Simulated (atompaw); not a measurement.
**Pseudopotential generation for indium: PAW (atompaw), PBEsol, scalar-relativistic.**

In, PAW, made with atompaw 4.2.0.5 (PBEsol, scalar-relativistic). Core [Kr] 4d10, reference 5s2 5p1. Waves: 5s (bound): rc 2.20 bohr; 5s channel at -0.2 Ry: rc 2.05 bohr; 5p (bound): rc 2.20 bohr; 5p channel at 1.65 Ry: rc 2.20 bohr. Local part: bessel scheme, radius 1.60 bohr. Core correction: smooth core density matched at 1.50 bohr. Augmentation charge: sinc compensation charge, radius 1.70 bohr; PAW radius 2.20 bohr; waves and projectors: custom rrkj vanderbiltortho.

All-electron outer shells of the reference configuration (PBEsol, scalar-relativistic, ld1.x):

```json
{"shell": "4p", "level (eV)": "-78.02", "outermost node (bohr)": "0.42", "outermost maximum (bohr)": "0.82"}
{"shell": "4d", "level (eV)": "-18.59", "outermost node (bohr)": "0.40", "outermost maximum (bohr)": "0.94"}
{"shell": "5s", "level (eV)": "-8.25", "outermost node (bohr)": "1.02", "outermost maximum (bohr)": "2.16"}
{"shell": "5p", "level (eV)": "-2.52", "outermost node (bohr)": "1.14", "outermost maximum (bohr)": "2.85"}
```

What the tests gave:

| Item | Value |
| --- | --- |
| Cutoffs needed | 6 Ry and 10 Ry (the cutoffs (Ry, on a coarse ladder) from which the occupation-weighted sum of valence levels, in a spherical-Bessel basis at the reference potential, stays within 10 and 1 mRy of its value at 400 Ry) |
| Ghost test | no extra level below or beside the all-electron valence levels (s, p, d, f tested) (spherical-Bessel basis up to 400 Ry, 20 bohr box) |
| Lowest eigenvalue of the overlap operator | 0.08 (s channel) |
| Overlap eigenvalues printed by atompaw (projector basis) | 0.0715, 0.524, 417, 1.18e+04 |
| Share of each valence orbital outside the PAW sphere | 5s 62 %, 5p 85 % |

Generation and tests took about 3.8 s on one core of a shared server CPU.
